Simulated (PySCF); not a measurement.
Magnetic susceptibility: `C=C[C@@]([SeH])(C#N)CF`, C$_{5}$H$_{6}$FNSe

Molfile (atoms numbered from 1):
```
C5H6FNSe
     RDKit          3D

 14 13  0  0  0  0  0  0  0  0999 V2000
    1.9287   -0.7683    0.1221 C   0  0  0  0  0  0  0  0  0  0  0  0
    0.6167   -0.8971    0.0164 C   0  0  0  0  0  0  0  0  0  0  0  0
   -0.3516    0.2390    0.0387 C   0  0  1  0  0  0  0  0  0  0  0  0
   -1.3583    0.2136    1.8328 Se  0  0  0  0  0  2  0  0  0  0  0  0
    0.2765    1.5315   -0.0359 C   0  0  0  0  0  0  0  0  0  0  0  0
    0.7695    2.5621   -0.0849 N   0  0  0  0  0  0  0  0  0  0  0  0
   -1.4468    0.0947   -1.0179 C   0  0  0  0  0  0  0  0  0  0  0  0
   -2.5218    0.8706   -0.6725 F   0  0  0  0  0  0  0  0  0  0  0  0
    2.4028    0.1952    0.2129 H   0  0  0  0  0  0  0  0  0  0  0  0
    2.5767   -1.6275    0.1129 H   0  0  0  0  0  0  0  0  0  0  0  0
    0.1556   -1.8726   -0.0699 H   0  0  0  0  0  0  0  0  0  0  0  0
   -0.1424   -0.0264    2.5919 H   0  0  0  0  0  0  0  0  0  0  0  0
   -1.8034   -0.9404   -1.0644 H   0  0  0  0  0  0  0  0  0  0  0  0
   -1.1031    0.4250   -2.0045 H   0  0  0  0  0  0  0  0  0  0  0  0
  1  2  2  0
  2  3  1  0
  3  4  1  0
  3  5  1  6
  5  6  3  0
  3  7  1  0
  7  8  1  0
  1  9  1  0
  1 10  1  0
  2 11  1  0
  4 12  1  0
  7 13  1  0
  7 14  1  0
M  END
```

Theory: PySCF, GIAO B3LYP/pcSseg-1 magnetisability, rotational g tensor and spin-rotation constants, non-relativistic, gas phase. Geometry: GFN2-xTB.

The calculation is non-relativistic, which matters for the atoms heavier than Zn.

Problem. What are the magnetisability and the molar susceptibility?

Solution. Isotropic -1365 × 10⁻³⁰ J/T², or -82.2 × 10⁻⁶ cm³/mol; principal values -1542, -1291, -1263 × 10⁻³⁰ J/T², anisotropy 266 × 10⁻³⁰ J/T² (root of half the summed squared differences of the principal values). The susceptibility is in cgs units.

Problem. Split it along the inertial axes a, b, c into diamagnetic and paramagnetic parts about the centre of mass, with the quadrupole moment.

Solution. 
```csv
axis,χ (10⁻⁶ cm³/mol),diamagnetic (10⁻⁶ cm³/mol),paramagnetic (10⁻⁶ cm³/mol),summed x² of all electrons (Å²),quadrupole Θ (D Å)
a,-86.8,-833.5,746.7,168.1,-0.60
b,-82.2,-1047.6,965.4,117.6,+4.11
c,-77.6,-1211.9,1134.3,78.9,-3.51
```
Anisotropies 2χaa − χbb − χcc = -13.8 and 2χbb − χaa − χcc = 0.0 × 10⁻⁶ cm³/mol. Θ is traceless in Buckingham's convention.

Problem. And the rotational g tensor?

Solution. 
```
axis  rotational constant (GHz)        g  nuclear part  electronic part
   a                     1.5632  -0.0150        0.5333          -0.5483
   b                     1.1846  -0.0155        0.5217          -0.5373
   c                     0.9904  -0.0130        0.5147          -0.5278
```
Asymmetric top; isotopes 12C, 19F, 1H, 14N, 80Se; no vibrational averaging.

The PySCF run behind this (14 atoms in its input) took 32 s (wall time) on one thread of Intel Xeon 6975P-C, with a peak memory of 1 GiB. The host was shared with other jobs, which can slow a run.
